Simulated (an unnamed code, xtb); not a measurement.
Molecule: RuO$_{3}$, net charge 0, triplet state. SMILES: [O]=[Ru](=[O])=[O]

Atoms: Ru1, O2, O3, O4. Bonds: Ru1-O2, Ru1-O3, Ru1-O4.

Optimised bond lengths (Å) and angles (degrees) at several levels: GFN-FF with xtb; GFN1-xTB with xtb; GFN2-xTB with xtb; B3LYP-D3(BJ)/def2-TZVP with the unnamed code.

| coordinate | GFN-FF | GFN1-xTB | GFN2-xTB | B3LYP-D3(BJ)/def2-TZVP |
|---|---|---|---|---|
| Ru1-O2 | 1.739 | 1.634 | ? | 1.709 |
| Ru1-O3 | 1.740 | 1.585 | ? | 1.683 |
| O2-Ru1-O3 | 120.0 | 127.3 | ? | 124.5 |
| O2-Ru1-O4 | 120.0 | 105.5 | ? | 111.0 |

The GFN-FF and GFN1-xTB runs started from the B3LYP-D3(BJ) structure, in which O2 and O4 are equivalent and O3 lies on the twofold axis. The GFN2-xTB run started from another geometry and ended with O4 on that axis, so a given row does not compare symmetry-equivalent coordinates across all columns.

Problem. Fill in the missing entries.

Solution. 
- Ru1-O2, GFN2-xTB: 1.575
- Ru1-O3, GFN2-xTB: 1.574
- O2-Ru1-O3, GFN2-xTB: 144.7
- O2-Ru1-O4, GFN2-xTB: 107.6

The GFN2-xTB structure has two short bonds and one long one (Ru1-O4, not tabulated), whereas GFN1-xTB and B3LYP-D3(BJ) give one short bond and two long ones.
